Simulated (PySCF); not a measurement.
PySCF input (M06-2X/def2-TZVPD):

```python
from pyscf import gto, scf, dft

mol = gto.M(
    atom='''
    Cs    0.00000000    0.00000000    0.00000000
    ''',
    basis='def2-tzvpd',
    ecp='def2-tzvp',
    charge=0,
    spin=1,
    symmetry='D2h',
    verbose=4,
)

mf = dft.UKS(mol, xc='m062x').density_fit(auxbasis='def2-universal-jkfit')
mf.grids.level = 4
mf.conv_tol = 1e-9
mf.max_cycle = 100
mf.max_memory = 1500
mf.kernel()
if not mf.converged:
    mf = mf.newton()
    mf.kernel(mf.make_rdm1())
mf.analyze()
```

Output:

```
PySCF version 2.14.0

[INPUT] verbose = 4
[INPUT] num. atoms = 1
[INPUT] num. electrons = 9
[INPUT] charge = 0
[INPUT] spin (= nelec alpha-beta = 2S) = 1
[INPUT] symmetry D2h subgroup None
[INPUT] Mole.unit = angstrom
[INPUT] Symbol           X                Y                Z      unit          X                Y                Z       unit  Magmom
[INPUT]  1 Cs     0.000000000000   0.000000000000   0.000000000000 AA    0.000000000000   0.000000000000   0.000000000000 Bohr   0.0

nuclear repulsion = 0
point group symmetry = SO3, use subgroup D2h
symmetry origin: [0. 0. 0.]
symmetry axis x: [1. 0. 0.]
symmetry axis y: [0. 1. 0.]
symmetry axis z: [0. 0. 1.]
num. orbitals of irrep Ag = 11
num. orbitals of irrep B1g = 3
num. orbitals of irrep B2g = 3
num. orbitals of irrep B3g = 3
num. orbitals of irrep B1u = 4
num. orbitals of irrep B2u = 4
num. orbitals of irrep B3u = 4
number of shells = 12
number of NR pGTOs = 43
number of NR cGTOs = 32
basis = def2-tzvpd
ecp = def2-tzvp

******** <class 'pyscf.df.df_jk.DFSymAdaptedUKS'> ********
method = DFSymAdaptedUKS
initial guess = minao
damping factor = 0
level_shift factor = 0
DIIS = <class 'pyscf.scf.diis.CDIIS'>
diis_start_cycle = 1
diis_space = 8
diis_damp = 0
SCF conv_tol = 1e-09
SCF conv_tol_grad = None
SCF max_cycles = 100
direct_scf = False
number electrons alpha = 5  beta = 4
XC library pyscf.dft.libxc version 7.1.2
    S. Lehtola, C. Steigemann, M. J. T. Oliveira, and M. A. L. Marques,  SoftwareX 7, 1–5 (2018)
XC functionals = m062x
    Y. Zhao and D. G. Truhlar,  Theor. Chem. Acc. 120, 215 (2008)
    Y. Zhao and D. G. Truhlar,  Theor. Chem. Acc. 120, 215 (2008)
radial grids:
    Treutler-Ahlrichs [JCP 102, 346 (1995); DOI:10.1063/1.469408] (M4) radial grids

becke partition: Becke, JCP 88, 2547 (1988); DOI:10.1063/1.454033
pruning grids: <function nwchem_prune>
grids dens level: 4
symmetrized grids: D2h
atomic radii adjust function: <function treutler_atomic_radii_adjust>
small_rho_cutoff = 0
Freeze 0 electrons in irreps []
    9 free electrons in irreps Ag B1g B2g B3g B1u B2u B3u
Set gradient conv threshold to 3.16228e-05
tot grids = 34456
******** <class 'pyscf.df.df.DF'> ********
auxbasis = def2-universal-jkfit
init E= -16.7625545984208
alpha HOMO (Ag) = -0.200654165753366  LUMO (Ag) = -0.118352435484977
beta  HOMO (B2u) = -0.828215524229425  LUMO (Ag) = -0.200654165753366

WARN: HOMO -0.200654165753366 >= LUMO -0.200654165753366

WARN: alpha-Ag HOMO -0.200654165753366 > system LUMO -0.200654165753366

WARN: beta-Ag LUMO -0.200654165753366 < system HOMO -0.200654165753366

cycle= 1 E= -20.056939565701  delta_E= -3.29  |g|= 0.152  |ddm|= 2.03
alpha HOMO (Ag) = -0.107142196836184  LUMO (B1u) = -0.00220457930985296
beta  HOMO (B3u) = -0.539922781944735  LUMO (Ag) = 0.0173383642046787
  HOMO = -0.107142196836  LUMO = -0.00220457930985  gap/eV = 2.85550
cycle= 2 E= -20.0739339000537  delta_E= -0.017  |g|= 0.0384  |ddm|= 1.02
alpha HOMO (Ag) = -0.117342152159617  LUMO (B3u) = -0.00436100176587578
beta  HOMO (B2u) = -0.588208236243867  LUMO (Ag) = -0.00919575686528717
  HOMO = -0.11734215216  LUMO = -0.00919575686529  gap/eV = 2.94281
cycle= 3 E= -20.0750604591017  delta_E= -0.00113  |g|= 0.0026  |ddm|= 0.138
alpha HOMO (Ag) = -0.119043511576878  LUMO (B2u) = -0.00524363105293152
beta  HOMO (B2u) = -0.589252005925914  LUMO (Ag) = -0.0143015063603589
  HOMO = -0.119043511577  LUMO = -0.0143015063604  gap/eV = 2.85018
cycle= 4 E= -20.0750806612678  delta_E= -2.02e-05  |g|= 0.000479  |ddm|= 0.0496
alpha HOMO (Ag) = -0.119410625757604  LUMO (B2u) = -0.00559709015187554
beta  HOMO (B1u) = -0.590224507222554  LUMO (Ag) = -0.0151403492363356
  HOMO = -0.119410625758  LUMO = -0.0151403492363  gap/eV = 2.83734
cycle= 5 E= -20.075081908532  delta_E= -1.25e-06  |g|= 8.89e-05  |ddm|= 0.0174
alpha HOMO (Ag) = -0.119444738838369  LUMO (B2u) = -0.00563372578264021
beta  HOMO (B2u) = -0.590361624850024  LUMO (Ag) = -0.0152829635526359
  HOMO = -0.119444738838  LUMO = -0.0152829635526  gap/eV = 2.83439
cycle= 6 E= -20.0750819748052  delta_E= -6.63e-08  |g|= 7.99e-06  |ddm|= 0.00553
alpha HOMO (Ag) = -0.119448031551943  LUMO (B3u) = -0.00563720874154877
beta  HOMO (B2u) = -0.590370500302605  LUMO (Ag) = -0.0152136998116965
  HOMO = -0.119448031552  LUMO = -0.0152136998117  gap/eV = 2.83636
cycle= 7 E= -20.0750819750658  delta_E= -2.61e-10  |g|= 1.29e-06  |ddm|= 0.000258
alpha HOMO (Ag) = -0.119448059084312  LUMO (B2u) = -0.00563730251513839
beta  HOMO (B1u) = -0.590370889664957  LUMO (Ag) = -0.0152142805927573
  HOMO = -0.119448059084  LUMO = -0.0152142805928  gap/eV = 2.83635
Extra cycle  E= -20.0750819750696  delta_E= -3.8e-12  |g|= 4.15e-07  |ddm|= 1.56e-05
converged SCF energy = -20.0750819750696  <S^2> = 0.75031627  2S+1 = 2.0003162
**** SCF Summaries ****
Total Energy =                         -20.075081975069622
Nuclear Repulsion Energy =               0.000000000000000
One-electron Energy =                  -32.970330251313982
Two-electron Energy =                   12.895248276244359
Two-electron Coulomb Energy =           15.952818445144326
DFT Exchange-Correlation Energy =       -3.057570168899967
HOMO-LUMO gap [eV] =                     2.836345582856865
Wave-function symmetry = Ag
alpha occupancy for each irrep:     Ag  B1g  B2g  B3g  B1u  B2u  B3u
                                     2    0    0    0    1    1    1
beta  occupancy for each irrep:     Ag  B1g  B2g  B3g  B1u  B2u  B3u
                                     1    0    0    0    1    1    1
**** MO energy ****
alpha MO #1 (Ag #1), energy= -1.13914581670101 occ= 1
alpha MO #2 (B1u #1), energy= -0.589775556751648 occ= 1
alpha MO #3 (B2u #1), energy= -0.589775556751647 occ= 1
alpha MO #4 (B3u #1), energy= -0.589775556751648 occ= 1
alpha MO #5 (Ag #2), energy= -0.119448059084312 occ= 1
alpha MO #6 (B1u #2), energy= -0.005637302515138 occ= 0
alpha MO #7 (B2u #2), energy= -0.00563730251513839 occ= 0
alpha MO #8 (B3u #2), energy= -0.00563730251513778 occ= 0
alpha MO #9 (Ag #3), energy= 0.0211565406721594 occ= 0
alpha MO #10 (Ag #4), energy= 0.0211565406721596 occ= 0
alpha MO #11 (B1g #1), energy= 0.0211565406721594 occ= 0
alpha MO #12 (B2g #1), energy= 0.0211565406721598 occ= 0
alpha MO #13 (B3g #1), energy= 0.0211565406721597 occ= 0
alpha MO #14 (Ag #5), energy= 0.0319810559524156 occ= 0
alpha MO #15 (B1u #3), energy= 0.0679681641786838 occ= 0
alpha MO #16 (B2u #3), energy= 0.06796816417868 occ= 0
alpha MO #17 (B3u #3), energy= 0.0679681641786799 occ= 0
alpha MO #18 (Ag #6), energy= 0.0786466700680017 occ= 0
alpha MO #19 (Ag #7), energy= 0.0786466700680018 occ= 0
alpha MO #20 (B1g #2), energy= 0.0786466700680006 occ= 0
alpha MO #21 (B2g #2), energy= 0.0786466700680019 occ= 0
alpha MO #22 (B3g #2), energy= 0.0786466700680019 occ= 0
alpha MO #23 (Ag #8), energy= 0.36794298738777 occ= 0
alpha MO #24 (Ag #9), energy= 0.36794298738777 occ= 0
alpha MO #25 (B1g #3), energy= 0.367942987387769 occ= 0
alpha MO #26 (B2g #3), energy= 0.36794298738777 occ= 0
alpha MO #27 (B3g #3), energy= 0.36794298738777 occ= 0
alpha MO #28 (Ag #10), energy= 0.483879047563522 occ= 0
alpha MO #29 (B1u #4), energy= 0.491451573678257 occ= 0
alpha MO #30 (B2u #4), energy= 0.491451573678269 occ= 0
alpha MO #31 (B3u #4), energy= 0.491451573678265 occ= 0
alpha MO #32 (Ag #11), energy= 19.7166510338384 occ= 0
beta  MO #1 (Ag #1), energy= -1.13640214603366 occ= 1
beta  MO #2 (B1u #1), energy= -0.590370889664957 occ= 1
beta  MO #3 (B2u #1), energy= -0.590370889664957 occ= 1
beta  MO #4 (B3u #1), energy= -0.590370889664957 occ= 1
beta  MO #5 (Ag #2), energy= -0.0152142805927573 occ= 0
beta  MO #6 (Ag #3), energy= 0.0469880501898965 occ= 0
beta  MO #7 (Ag #4), energy= 0.0469880501898989 occ= 0
beta  MO #8 (B1g #1), energy= 0.0469880501898982 occ= 0
beta  MO #9 (B2g #1), energy= 0.0469880501898975 occ= 0
beta  MO #10 (B3g #1), energy= 0.0469880501898978 occ= 0
beta  MO #11 (B1u #2), energy= 0.0752688178476145 occ= 0
beta  MO #12 (B2u #2), energy= 0.0752688178476141 occ= 0
beta  MO #13 (B3u #2), energy= 0.0752688178476136 occ= 0
beta  MO #14 (Ag #5), energy= 0.134780670241721 occ= 0
beta  MO #15 (B1u #3), energy= 0.139161797331701 occ= 0
beta  MO #16 (B2u #3), energy= 0.139161797331691 occ= 0
beta  MO #17 (B3u #3), energy= 0.139161797331689 occ= 0
beta  MO #18 (Ag #6), energy= 0.162757146478399 occ= 0
beta  MO #19 (Ag #7), energy= 0.162757146478406 occ= 0
beta  MO #20 (B1g #2), energy= 0.162757146478401 occ= 0
beta  MO #21 (B2g #2), energy= 0.162757146478404 occ= 0
beta  MO #22 (B3g #2), energy= 0.162757146478406 occ= 0
beta  MO #23 (Ag #8), energy= 0.365178610531927 occ= 0
beta  MO #24 (Ag #9), energy= 0.365178610531929 occ= 0
beta  MO #25 (B1g #3), energy= 0.365178610531926 occ= 0
beta  MO #26 (B2g #3), energy= 0.365178610531927 occ= 0
beta  MO #27 (B3g #3), energy= 0.365178610531927 occ= 0
beta  MO #28 (Ag #10), energy= 0.495915879135348 occ= 0
beta  MO #29 (B1u #4), energy= 0.537854101776782 occ= 0
beta  MO #30 (B2u #4), energy= 0.537854101776787 occ= 0
beta  MO #31 (B3u #4), energy= 0.537854101776784 occ= 0
beta  MO #32 (Ag #11), energy= 19.7176314762267 occ= 0
 ** Mulliken pop alpha/beta on meta-lowdin orthogonal AOs **
 ** Mulliken pop       alpha | beta **
pop of  0 Cs 5s        0.92457 | 0.92470
pop of  0 Cs 6s        0.97811 | 0.00002
pop of  0 Cs 7s        0.01985 | 0.00666
pop of  0 Cs 8s        0.03014 | 0.02865
pop of  0 Cs 9s        0.04732 | 0.03997
pop of  0 Cs 5px       0.22117 | 0.22776
pop of  0 Cs 5py       0.22117 | 0.22776
pop of  0 Cs 5pz       0.22117 | 0.22776
pop of  0 Cs 6px       0.33434 | 0.32632
pop of  0 Cs 6py       0.33434 | 0.32632
pop of  0 Cs 6pz       0.33434 | 0.32632
pop of  0 Cs 7px       0.44267 | 0.44423
pop of  0 Cs 7py       0.44267 | 0.44423
pop of  0 Cs 7pz       0.44267 | 0.44423
pop of  0 Cs 8px       0.00182 | 0.00170
pop of  0 Cs 8py       0.00182 | 0.00170
pop of  0 Cs 8pz       0.00182 | 0.00170
pop of  0 Cs 5dxy      0.00000 | 0.00000
pop of  0 Cs 5dyz      0.00000 | 0.00000
pop of  0 Cs 5dz^2     0.00000 | 0.00000
pop of  0 Cs 5dxz      0.00000 | 0.00000
pop of  0 Cs 5dx2-y2    0.00000 | 0.00000
pop of  0 Cs 6dxy      0.00000 | 0.00000
pop of  0 Cs 6dyz      0.00000 | 0.00000
pop of  0 Cs 6dz^2     0.00000 | 0.00000
pop of  0 Cs 6dxz      0.00000 | 0.00000
pop of  0 Cs 6dx2-y2    0.00000 | 0.00000
pop of  0 Cs 7dxy      0.00000 | 0.00000
pop of  0 Cs 7dyz      0.00000 | 0.00000
pop of  0 Cs 7dz^2     0.00000 | 0.00000
pop of  0 Cs 7dxz      0.00000 | 0.00000
pop of  0 Cs 7dx2-y2    0.00000 | 0.00000
In total             5.00000 | 4.00000
 ** Mulliken atomic charges   ( Nelec_alpha | Nelec_beta ) **
charge of  0Cs =      0.00000  (     5.00000      4.00000 )
Dipole moment(X, Y, Z, Debye):  0.00000,  0.00000,  0.00000
```
